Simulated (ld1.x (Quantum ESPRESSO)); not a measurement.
**Logarithmic derivatives: uranium (U), ultrasoft**

- Element: uranium
- Generator: ld1.x (Quantum ESPRESSO) 7.5
- Type: ultrasoft
- Functional: PBE
- Relativity: fully relativistic
- Frozen core: [Xe] 4f14 5d10
- Valence charge: 14
- Reference configuration: 5f3 6s2 6p6 6d1 7s2 7p0
- Partial waves: 6s (bound): rcut 2.10, rcutus 2.80 bohr; 7s (bound): rcut 2.10, rcutus 2.80 bohr; 6p (bound): rcut 2.60, rcutus 3.00 bohr; 7p (bound, empty): rcut 2.60, rcutus 3.00 bohr; 6d (bound): rcut 3.60, rcutus 4.80 bohr; 6d channel at 1.7 Ry: rcut 3.60, rcutus 4.80 bohr; 5f (bound): rcut 1.90, rcutus 2.00 bohr; 5f channel at 0.35 Ry: rcut 1.90, rcutus 2.00 bohr
- Local potential: all-electron potential smoothed inside 2.95 bohr (lloc = -1)
- Core correction: none
- Augmentation charge: PSQ, radius 1.60 bohr

Open shells are filled in proportion to 2j + 1 (rel_dist='average').

The phase is arctan(r·u′/u) with u = r·R(r), unwrapped; energies in Ry, scanned from -6 to 5 Ry. A pole is an energy at which the radial function vanishes at the test radius. The pseudo phase is shifted by a multiple of π to meet the all-electron one at the reference energy, and phase errors are pseudo minus all-electron; the curves can meet again beyond the range given. Levels narrower than the energy grid can be missing from the lists of poles. n/a: not evaluated, since a narrow level or a reset projector energy made the automatic matching unsafe.

```
channel  radius (bohr)  reference energy (Ry)  poles, all-electron      poles, pseudo  unbroken range about the reference energy with phases within 0.05 rad  phase error 1 Ry above the reference energy (rad)
      s           5.19                  -0.31          -0.07, 1.99        -0.07, 2.00                                                              below 3.2                                             +0.004
   p1/2           5.19                  -0.12           0.33, 2.52   0.26, 1.24, 4.82                                                            -1.8 to 0.3                                             -2.683
   d3/2           5.19                  -0.19    -0.11, 1.44, 4.03  -0.11, 1.44, 3.95                                                              below 4.8                                             +0.001
   d5/2           5.19                  -0.16    -0.05, 1.51, 4.13  -0.05, 1.51, 3.96                                                              below 2.5                                             -0.007
   f5/2           5.19                  -0.27           1.14, 3.12         1.14, 3.14                                                                    n/a                                                n/a
   f7/2           5.19                  -0.21           1.16, 3.15         1.16, 3.17                                                              below 4.2                                             +0.000
```

An occupied level of the Bessel-basis test differs from the generator's by 0.02 Ry, so cutoffs and ghosts were not judged. Its overlap operator is not positive definite in a basis up to 400 Ry (lowest eigenvalue p1/2 -1.68, p3/2 -0.56), so the file is unfit for use: the generalised eigenproblem breaks down once the basis is large enough, and its test numbers describe a broken file.

Phases in the d5/2 channel:

```csv
E (Ry),all-electron,pseudo
-6.00,1.492,1.492
-5.74,1.490,1.490
-5.48,1.488,1.488
-5.22,1.486,1.486
-4.96,1.484,1.484
-4.70,1.481,1.481
-4.44,1.479,1.479
-4.18,1.476,1.476
-3.92,1.473,1.473
-3.66,1.469,1.469
-3.40,1.465,1.465
-3.14,1.461,1.461
-2.88,1.456,1.456
-2.62,1.450,1.450
-2.36,1.444,1.444
-2.10,1.436,1.435
-1.84,1.426,1.426
-1.58,1.414,1.414
-1.32,1.398,1.397
-1.06,1.375,1.375
-0.80,1.340,1.339
-0.54,1.268,1.267
-0.28,0.885,0.884
-0.02,-1.629,-1.630
0.24,-1.880,-1.884
0.50,-2.427,-2.450
0.76,-4.138,-4.152
1.02,-4.532,-4.534
1.28,-4.652,-4.653
1.54,-4.720,-4.720
1.80,-4.775,-4.775
2.06,-4.840,-4.841
2.32,-4.957,-4.962
2.58,-5.404,-5.485
2.84,-7.268,-7.358
3.10,-7.643,-7.670
3.36,-7.745,-7.762
3.62,-7.795,-7.810
3.88,-7.828,-7.844
4.14,-7.855,-7.874
4.40,-7.879,-7.906
4.66,-7.904,-7.949
4.92,-7.936,-8.033
```

The calculation behind this needed 6.6 s of wall time on one thread (processor not recorded).
